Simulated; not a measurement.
All-electron atom: Np XXXII in [Kr] 4d10 4f14 5s2 (the NIST ground configuration). Method: scalar-relativistic Kohn-Sham, PBE, spin-unpolarised, spherical densities, point nucleus; computed with a radial shooting solver on a logarithmic mesh with Libxc functionals. Some entries of the table are withheld. Estimate them.

orbital  occ.  eigenvalue (Ry)  <1/r> (bohr^-1)
1s          2              (1)            125.5
2s          2        -1712.156            29.58
2p          6        -1427.486            24.50
3s          2        -481.9756            10.90
3p          6              (2)              (3)
3d         10        -336.4153            8.785
4s          2        -169.8644            4.796
4p          6        -143.8446            4.219
4d         10        -118.2806            3.835
4f         14        -91.51670            3.523
5s          2        -81.00454              (4)

Answer. 
(1) 1s eigenvalue (Ry): -8831.114
(2) 3p eigenvalue (Ry): -403.1326
(3) 3p <1/r> (bohr^-1): 9.477
(4) 5s <1/r> (bohr^-1): 2.385

Timing: the calculation behind this needed 0.12 s (wall time) on one thread (processor not recorded).
